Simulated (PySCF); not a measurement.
A species of formula C8H11NSi has this rotational fingerprint, computed with PBE0/pcSseg-1 in PySCF (dipole) on a GFN2-xTB geometry, gas phase:

| Item | Value |
| --- | --- |
| Rotational constants | A = 3118, B = 664.9, C = 610.4 MHz |
| Dipole components | \|μa\| = 2.61 D, \|μb\| = 1.02 D, \|μc\| = 0.00 D |
| Inertial defect | -94.28 u·Å² |
| κ | -0.96 |

Question: Which structure is it? (One computed conformer of each.)
A. `[cH:1]1[cH:2][c:3]([CH:4]2[CH2:5][SiH2:6][CH2:7]2)[cH:8][cH:9][n:10]1` with C2–C3–C4–C5 -56°
B. `C/N=C/C#CC1=C[SiH2][C@H]1C`
C. `[cH:1]1[cH:2][cH:3][c:4]([C@@H:5]2[CH2:6][CH2:7][SiH2:8]2)[n:9][cH:10]1` with C3–C4–C5–C6 -133°, C4–C5–C6–C7 -131°, C5–C6–C7–Si8 12°, C6–C7–Si8–C5 -10°, C4–C5–Si8–C7 128°
D. `[CH:1]#[C:2][Si@:3]1([CH3:4])[CH2:5][C@@H:6]([CH2:7][C:8]#[N:9])[CH2:10]1` with C5–C6–C7–C8 57°, C2–Si3–C5–C6 -101°, Si3–C5–C6–C7 -133°, C5–C6–C10–Si3 10°, C2–Si3–C10–C6 101°

Answer: A. It is c1cc(C2C[SiH2]C2)ccn1, a near-prolate asymmetric top, point group Cs. The candidates at the same level (rigid rotor, commonest isotopes):

| SMILES | A (MHz) | B (MHz) | C (MHz) | μa (D) | μb (D) | μc (D) | Δ (u·Å²) | point group | rotor |
| --- | --- | --- | --- | --- | --- | --- | --- | --- | --- |
| C#C[Si@]1(C)C[C@@H](CC#N)C1 | 2222 | 698.7 | 594.2 | 1.92 | 2.80 | 0.01 | -100.25 | near Cs | asymmetric top |
| C/N=C/C#CC1=C[SiH2][C@H]1C | 3623 | 395.5 | 364.8 | 0.33 | 0.87 | 0.32 | -31.91 | C1 | near-prolate asymmetric top |
| c1ccc([C@@H]2CC[SiH2]2)nc1 | 2843 | 696.4 | 673.1 | 0.90 | 1.14 | 0.00 | -152.58 | C1 | near-prolate asymmetric top |
| c1cc(C2C[SiH2]C2)ccn1 | 3118 | 664.9 | 610.4 | 2.61 | 1.02 | 0.00 | -94.28 | Cs | near-prolate asymmetric top |

`C/N=C/C#CC1=C[SiH2][C@H]1C` has B 41 % too low; `c1ccc([C@@H]2CC[SiH2]2)nc1` has C 10 % too high; `C#C[Si@]1(C)C[C@@H](CC#N)C1` has A 29 % too low. In the right answer the mirror of this Cs structure is the ab plane, so μc vanishes by symmetry. No structure here is proved a minimum.

Cost: 4 timed runs behind this (PBE0/pcSseg-1 NMR shielding; inputs of 21 atoms) took 62 s to 2.8 min of wall time each, on one thread of various Arm Neoverse and Intel Xeon processors. The hosts were shared with other jobs.
